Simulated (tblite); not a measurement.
Record of a relaxation.

C3H9AlF2O.
Numbering: `[CH3:1][O+:2]([CH2:3][F:4])[AlH2-:5][CH2:6][F:7]` (hydrogens: H8, H9, H10 on C1; H11, H12 on C3; H13, H14 on Al5; H15, H16 on C6)

Computed with GFN2-xTB (tblite), gas phase: L-BFGS steps from a force-field or distance-geometry start until the largest atomic force falls under 0.01 eV/Å. 6 of its 144 geometries are shown.

Step 0: E = -696.1100 eV, largest atomic force 2.451 eV/Å
```
atom  x, y, z in Å  |  force x, y, z in eV/Å
C1     -1.406   -0.878   -0.887   -0.925  -1.864  -0.094
O2     -0.628    0.199   -0.511    0.039   1.045  -0.180
C3     -1.299    1.177    0.182    0.259   2.179  -0.280
F4     -2.334    1.755   -0.555    0.650  -0.909   0.441
Al5     0.670   -0.499    0.633    1.553  -1.348   1.333
C6      2.479    0.163    0.141   -0.629   0.375   1.079
F7      2.494    0.277   -1.239    0.432   0.305  -0.753
H8     -2.242   -0.625   -1.550    0.174   0.265  -0.010
H9     -1.814   -1.337    0.040   -0.032  -0.188  -0.447
H10    -0.740   -1.618   -1.390   -0.366   0.419   0.277
H11    -0.565    2.016    0.305   -0.229  -0.367   0.076
H12    -1.663    0.912    1.178   -0.442  -0.344  -0.111
H13     0.679   -2.083    0.456   -0.432   0.276  -0.154
H14     0.415   -0.057    2.143   -0.516   0.194  -0.363
H15     3.260   -0.564    0.438   -0.059   0.551  -0.208
H16     2.683    1.171    0.604    0.523  -0.589  -0.605
```

Step 29: E = -696.9371 eV, largest atomic force 0.410 eV/Å
```
atom  x, y, z in Å  |  force x, y, z in eV/Å
C1     -1.591   -0.949   -0.852    0.058   0.060   0.015
O2     -0.703   -0.099   -0.117   -0.179   0.079  -0.116
C3     -1.254    1.131    0.213   -0.037  -0.008   0.020
F4     -1.738    1.762   -0.896    0.151  -0.098   0.088
Al5     0.912   -0.621    0.892   -0.056   0.077   0.137
C6      2.574    0.270    0.174    0.091   0.113  -0.384
F7      2.203    0.398   -1.207   -0.063  -0.029   0.236
H8     -2.162   -0.364   -1.575    0.066  -0.019   0.002
H9     -2.266   -1.479   -0.182   -0.066   0.028   0.109
H10    -0.970   -1.663   -1.378    0.143  -0.147  -0.052
H11    -0.449    1.746    0.619    0.099   0.087   0.130
H12    -2.097    1.049    0.920    0.049  -0.052  -0.104
H13     0.809   -2.121    0.535   -0.144  -0.098  -0.023
H14     0.332   -0.031    2.247    0.041  -0.078  -0.138
H15     3.515   -0.302    0.135   -0.137  -0.078   0.036
H16     2.876    1.284    0.461   -0.015   0.163   0.043
```

Step 57: E = -697.0857 eV, largest atomic force 0.087 eV/Å
```
atom  x, y, z in Å  |  force x, y, z in eV/Å
C1     -1.521   -0.957   -0.814    0.012  -0.015  -0.013
O2     -0.707   -0.159    0.035    0.034  -0.004   0.067
C3     -1.158    1.122    0.257   -0.007   0.014   0.039
F4     -1.073    1.862   -0.883   -0.042  -0.035   0.008
Al5     0.921   -0.681    0.951    0.012   0.020   0.013
C6      2.424    0.376    0.097   -0.032   0.012   0.027
F7      1.680    0.397   -1.133    0.046  -0.055  -0.050
H8     -1.758   -0.424   -1.735    0.039   0.032  -0.038
H9     -2.438   -1.246   -0.294   -0.032   0.030  -0.003
H10    -0.930   -1.842   -1.041   -0.002  -0.021  -0.003
H11    -0.501    1.587    1.005    0.011  -0.058  -0.022
H12    -2.213    1.145    0.573    0.002   0.003  -0.018
H13     0.864   -2.180    0.532   -0.049   0.017  -0.035
H14     0.345   -0.244    2.342    0.050   0.029   0.019
H15     3.344   -0.169   -0.159   -0.035   0.016  -0.008
H16     2.715    1.422    0.256   -0.007   0.015   0.018
```

Step 86: E = -697.1318 eV, largest atomic force 0.116 eV/Å
```
atom  x, y, z in Å  |  force x, y, z in eV/Å
C1     -1.437   -0.898   -0.877   -0.053  -0.023  -0.017
O2     -0.705   -0.184    0.112   -0.034  -0.015  -0.002
C3     -1.163    1.086    0.373    0.017   0.024  -0.010
F4     -1.075    1.871   -0.737    0.032  -0.028   0.012
Al5     0.922   -0.714    0.992    0.058   0.101  -0.002
C6      2.315    0.385   -0.003   -0.036   0.022   0.044
F7      1.679    0.060   -1.247    0.010  -0.059   0.006
H8     -1.302   -0.441   -1.860    0.011   0.010   0.042
H9     -2.498   -0.919   -0.613    0.024  -0.020  -0.006
H10    -1.030   -1.910   -0.883    0.026   0.058  -0.008
H11    -0.504    1.510    1.141   -0.041   0.032   0.021
H12    -2.222    1.097    0.676    0.024  -0.020   0.008
H13     0.803   -2.215    0.624   -0.007  -0.043  -0.039
H14     0.490   -0.218    2.414   -0.018  -0.007  -0.014
H15     3.341    0.015   -0.119   -0.006  -0.012  -0.015
H16     2.380    1.483   -0.005   -0.008  -0.019  -0.021
```

Step 114: E = -697.1844 eV, largest atomic force 0.064 eV/Å
```
atom  x, y, z in Å  |  force x, y, z in eV/Å
C1     -1.370   -0.807   -0.918    0.006   0.006   0.035
O2     -0.710   -0.139    0.149    0.005   0.027   0.006
C3     -1.216    1.098    0.466   -0.017  -0.014   0.023
F4     -1.025    1.970   -0.566    0.021  -0.007   0.009
Al5     0.934   -0.692    1.008   -0.011   0.002  -0.008
C6      2.265    0.396   -0.074    0.011  -0.019  -0.001
F7      1.822   -0.562   -1.065   -0.055   0.001  -0.020
H8     -1.258   -0.247   -1.848    0.028  -0.012  -0.018
H9     -2.429   -0.935   -0.685   -0.046  -0.018   0.028
H10    -0.885   -1.778   -1.003    0.047   0.015  -0.041
H11    -0.658    1.472    1.333    0.005  -0.003  -0.028
H12    -2.301    1.070    0.652    0.010  -0.004   0.006
H13     0.811   -2.201    0.656   -0.023   0.007   0.003
H14     0.545   -0.231    2.447    0.009   0.019  -0.041
H15     3.344    0.224   -0.010    0.021   0.036   0.029
H16     2.122    1.373   -0.554   -0.010  -0.037   0.019
```

Step 143: E = -697.1903 eV, largest atomic force 0.008 eV/Å
```
atom  x, y, z in Å  |  force x, y, z in eV/Å
C1     -1.343   -0.797   -0.927   -0.001   0.000  -0.001
O2     -0.700   -0.125    0.148   -0.005  -0.002   0.000
C3     -1.222    1.103    0.470   -0.005   0.004   0.001
F4     -1.038    1.979   -0.561    0.001   0.003   0.007
Al5     0.923   -0.693    1.019    0.006  -0.001  -0.003
C6      2.262    0.365   -0.075    0.002   0.003  -0.005
F7      1.798   -0.596   -1.056    0.002   0.002  -0.001
H8     -1.313   -0.186   -1.831    0.003   0.000  -0.003
H9     -2.377   -1.032   -0.662    0.000  -0.001   0.000
H10    -0.775   -1.712   -1.084    0.003   0.000   0.005
H11    -0.664    1.481    1.334   -0.004  -0.001   0.001
H12    -2.306    1.064    0.657   -0.005  -0.002   0.000
H13     0.758   -2.205    0.699    0.000   0.004   0.001
H14     0.546   -0.184    2.442   -0.001   0.003   0.000
H15     3.344    0.207   -0.030    0.001  -0.006  -0.001
H16     2.099    1.339   -0.554    0.003  -0.007   0.001
```

Question: Summarise the path.

Answer: The energy falls by 24.91 kcal/mol from step 0 to step 143; nine tenths of that is first reached at step 55. It rises by more than 0.2 meV at steps 32 and 92. The largest force goes from 2.451 to 0.008 eV/Å. Among the bonds C6–F7 changes most, from 1.384 to 1.450 Å; the atoms move by 0.827 Å rms after alignment.

What follows is the cost of the whole relaxation. The run took 0.9 s of wall time on an Arm Neoverse V1 with one thread, shared host with 32 logical CPUs at a one-minute load of 31.
